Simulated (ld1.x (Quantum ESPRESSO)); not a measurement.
## astatine (At), TM: configuration errors across variants

* Element: At
* Generator: ld1.x (Quantum ESPRESSO) 7.5
* Type: norm-conserving Troullier–Martins (Kleinman–Bylander form)
* Functional: BP86
* Relativity: scalar-relativistic
* Frozen core: [Xe] 4f14 5d10
* Valence charge: 7
* Reference configuration: 6s2 6p5
* Partial waves: 6s (bound): rc 1.80 bohr; 6d channel at 0.05 Ry: rc 1.80 bohr; 6p (bound): rc 1.80 bohr
* Local potential: the p channel
* Core correction: a·sin(br)/r model core inside 1.50 bohr

All-electron excitation energies from the reference (eV): (1) 6s2 6p4 10.616; (2) 6s2 6p3 29.471; (3) 6s2 6p2 57.274; (4) 6s2 6p5.3 -1.713; (5) 6s2 6p4.5 4.331; (6) 6s1 6p6 12.891.

Tests that are not counted but printed errors over 1 eV. “base”: 6s2 6p1 (solver errors, printed error -25.8 eV). “wave 6d channel at 0.05 Ry: rc 1.80 bohr becomes 6d channel at 0.05 Ry: rc 1.18 bohr”: 6s2 6p1 (solver errors, printed error -25.8 eV). “wave 6d channel at 0.05 Ry: rc 1.80 bohr becomes 6d channel at 0.05 Ry: rc 1.40 bohr”: 6s2 6p1 (solver errors, printed error -25.8 eV). “wave 6d channel at 0.05 Ry: rc 1.80 bohr becomes 6d channel at 0.05 Ry: rc 1.54 bohr”: 6s2 6p1 (solver errors, printed error -25.8 eV). “wave 6d channel at 0.05 Ry: rc 1.80 bohr becomes 6d channel at 0.05 Ry: rc 1.78 bohr”: 6s2 6p1 (solver errors, printed error -25.8 eV).

A true bound ghost makes a file unfit for plane-wave use even where its test errors are small: the radial tests pick states by their node count and pass the ghost by. Where a test does run into it, the solver fails or the error is huge.

Errors AE − PS in meV (a dash: test not solved or not reliable):

| change | (1) | (2) | (3) | (4) | (5) | (6) | bound ghosts |
| --- | --- | --- | --- | --- | --- | --- | --- |
| base | -8.2 | -43 | -145 | +0.8 | -2.5 | -20 | d, s |
| wave 6d channel at 0.05 Ry: rc 1.80 bohr becomes 6d channel at 0.05 Ry: rc 1.18 bohr | -8.2 | -43 | -145 | +0.8 | -2.5 | -20 | s, d |
| wave 6d channel at 0.05 Ry: rc 1.80 bohr becomes 6d channel at 0.05 Ry: rc 1.40 bohr | -8.2 | -43 | -145 | +0.8 | -2.5 | -20 | s |
| wave 6d channel at 0.05 Ry: rc 1.80 bohr becomes 6d channel at 0.05 Ry: rc 1.54 bohr | -8.2 | -43 | -145 | +0.8 | -2.5 | -20 | s |
| wave 6d channel at 0.05 Ry: rc 1.80 bohr becomes 6d channel at 0.05 Ry: rc 1.78 bohr | -8.2 | -43 | -145 | +0.8 | -2.5 | -20 | d, s |
| wave 6d channel at 0.05 Ry: rc 1.80 bohr becomes 6d channel at 0.05 Ry: rc 1.96 bohr | -8.2 | -43 | -145 | +0.8 | -2.5 | -20 | d, s |
| wave 6d channel at 0.05 Ry: rc 1.80 bohr becomes 6d channel at 0.05 Ry: rc 2.10 bohr | -8.2 | -43 | -145 | +0.8 | -2.5 | -20 | d, s |
| wave 6d channel at 0.05 Ry: rc 1.80 bohr becomes 6d channel at 0.05 Ry: rc 2.52 bohr | -8.2 | -43 | -145 | +0.8 | -2.5 | -20 | s |
| wave 6d channel at 0.05 Ry: rc 1.80 bohr becomes 6d channel at 0.05 Ry: rc 2.68 bohr | -8.2 | -43 | -145 | +0.8 | -2.5 | -20 | s |

Task: Give the same row for: wave 6d channel at 0.05 Ry: rc 1.80 bohr becomes 6d channel at 0.05 Ry: rc 2.28 bohr.

Result: -8.2, -43, -145, +0.8, -2.5, -20; bound ghosts: d, s. Not counted: 6s2 6p1 (solver errors, printed error -25.8 eV).

Time and hardware: 10 timed runs behind this needed 1.9 to 3.1 s of wall time each (median 1.9 s), on one thread (processor not recorded).
